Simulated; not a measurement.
Born–Oppenheimer molecular dynamics of CH7BO2 (11 atoms, charge 0, multiplicity 1). It starts at the highest image of a converged band, a first-order saddle point between two minima.

These are results of RHF/def2-SVP, not measurements.

```yaml
ensemble: NVE (velocity Verlet)
time_step: 0.5 fs
steps_asked: 200
starting_velocities_drawn_for: 100 K
seed: 3655
```

First frame:

```xyz
11
Properties=species:S:1:pos:R:3
B 0.178 0.179 0.406
O -0.748 -0.550 1.432
H -1.547 -0.897 1.064
H 1.335 -0.122 0.558
H -0.278 0.142 -0.711
O -0.174 1.496 1.145
C 0.793 2.333 1.714
H 1.453 1.781 2.386
H 1.393 2.786 0.927
H 0.291 3.124 2.270
H -0.757 0.610 1.716
```

(1) How far do the bonds stretch over the last three quarters of this one trajectory? (Pairs bonded in most of those frames.)

Answers

(1) 
```
  bond  mean (Å)  spread (Å)  shortest  longest
 B1–O2     1.355       0.031      1.31     1.43
 B1–H4     1.202       0.013      1.18     1.23
 B1–H5     1.206       0.014      1.18     1.23
 O2–H3     0.944       0.009      0.93     0.96
 O6–C7     1.405       0.018      1.38     1.44
O6–H11     0.951       0.043      0.89     1.01
 C7–H8     1.093       0.006      1.08     1.10
 C7–H9     1.089       0.007      1.07     1.10
C7–H10     1.095       0.012      1.07     1.12
```

Mean temperature of the second half: 805 K. The conserved energy stayed within 0.27 meV per atom of its start (net change 0.19 meV per atom), so the integration is sound. The kinetic energy rose, since the run started high on the potential surface and went downhill. It ends in pieces (BH3O + CH4O), so much of that is their flight and rotation, not heat. A run of 0.1 ps of so small a system gives no equilibrium averages. The orbitals stay closed-shell, which can raise the energy where a bond breaks towards radicals; this wasn't checked here.

Time of the run: 3.6 min on 1 thread of Arm Neoverse V2, with other jobs on the host, peak memory 0.15 GiB.
